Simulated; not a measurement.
Values are calculated unless marked as measured or tabulated.
Polarisability of neutral rutherfordium, [Rn] 5f14 6d2 7s2, at imaginary frequency. Level of theory: scalar-relativistic Kohn-Sham, LB94 model potential, spin-polarised, spherical densities, finite nucleus; open shells are filled with parallel spins first (spin-orbit coupling, left out, can overturn this in heavy ions); Fermi nuclear charge, rms radius 5.95 fm (estimated from 0.836 A^(1/3) + 0.57 fm) (a radial shooting solver on a logarithmic mesh with Libxc functionals). Response by self-consistent Sternheimer equations with the Hartree and adiabatic LDA kernel, the relativistic mass of each level held fixed and spin-orbit coupling left out.

w (hartree)  alpha1(iw) (bohr^3)
0.00266                    69.99
0.0143                     69.34
0.0360                     66.23
0.0697                     59.38
0.118                      49.84
0.186                      38.94
0.280                      28.16
0.413                      19.14
0.605                      12.51
0.892                      7.981
1.35                       4.940
2.12                       2.869
3.59                       1.463
6.94                      0.5728
17.5                      0.1285

Static values: alpha1 = 70.01 bohr^3 (10.37 angstrom^3; uncoupled 133.6). C6 = 832.4, triple-dipole C9 = 38530 atomic units. One-pole (London) frequency 4 C6 / (3 alpha1^2) = 0.226 hartree, against 0.235 for minus the highest occupied eigenvalue. Recommended static value: 112 bohr^3 (Schwerdtfeger and Nagle, 2023 table).

Time and hardware: the run behind this took 5.2 s on one thread (processor not recorded).
